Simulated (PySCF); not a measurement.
TDDFT excited states: C4HClN2O

Species: C₄HClN₂O.
Bonds: N1–C2 (triple), C2–C3, C3–N4 (aromatic), N4–C5 (aromatic), C5–C6 (aromatic), C6–Cl7, C6–O8 (aromatic), C3–O8 (aromatic). Hydrogens: H9 on C5.

Level of theory: TDDFT wB97X-D/def2-SVPD, vertical, gas phase, core orbitals frozen in the response in PySCF 2.14.0, density-fitted response routines. Geometry: GFN2-xTB; no solvent, vibrations or thermal averaging.

Q: What does the calculation give for the low-lying excited states?

A: 

```tsv
state	E (eV)	ν̃ (cm⁻¹)	f	symmetry	main configurations (H = HOMO, L = LUMO)
S1	5.26	42390	0.416	A′	H→L (96%)
S2	5.74	46320	0.0019	–	H-1→L (94%)
S3	6.31	50870	0.0001	–	H→L+1 (86%)
S4	6.88	55470	0.0000	–	H-4→L (44%), H-3→L (40%)
S5	6.97	56260	0.060	A′	H→L+2 (74%), H-2→L (16%)
S6	7.07	57040	0.0002	–	H→L+3 (68%)
S7	7.45	60060	0.0001	–	H→L+4 (74%), H→L+3 (11%)
S8	7.49	60410	0.071	A′	H-2→L (55%), H-5→L (9%)
```

Triplets, Tamm–Dancoff:

```csv
state,E (eV),λ (nm),"main configurations (H = HOMO, L = LUMO)"
T1,3.44,360.3,H→L (92%)
T2,5.13,241.5,H-1→L (86%)
T3,5.26,235.6,"H→L+2 (76%), H-2→L (16%)"
```

The lowest singlet comes at 236 nm (507 kJ/mol) in the ultraviolet; it is strong; its leading configuration is HOMO→LUMO (96%). The lowest level is also the most intense of those listed (f = 0.416). Löwdin shares by element: HOMO carbon 54% or more, chlorine 18% (atoms not listed hold the other 27%); LUMO nitrogen 34%, carbon 18% or more, oxygen 14% (atoms not listed hold the other 35%). Of the 8 states listed, 3 reach f = 0.01 and 4 stay under 0.0005. Weighted by f, the mean energy of these states is 5.74 eV. The oscillator strengths of these states sum to 0.549; summed over the whole spectrum of an exact calculation they would give the number of electrons, 64 (Thomas–Reiche–Kuhn). Symmetry labels in Cs follow from the direction of the transition dipole and are given only for states with f of 0.002 or more. The window holds the lowest 8 singlets.

The run took 48 s wall on an Arm Neoverse N1 with one thread, no GPU, shared host.
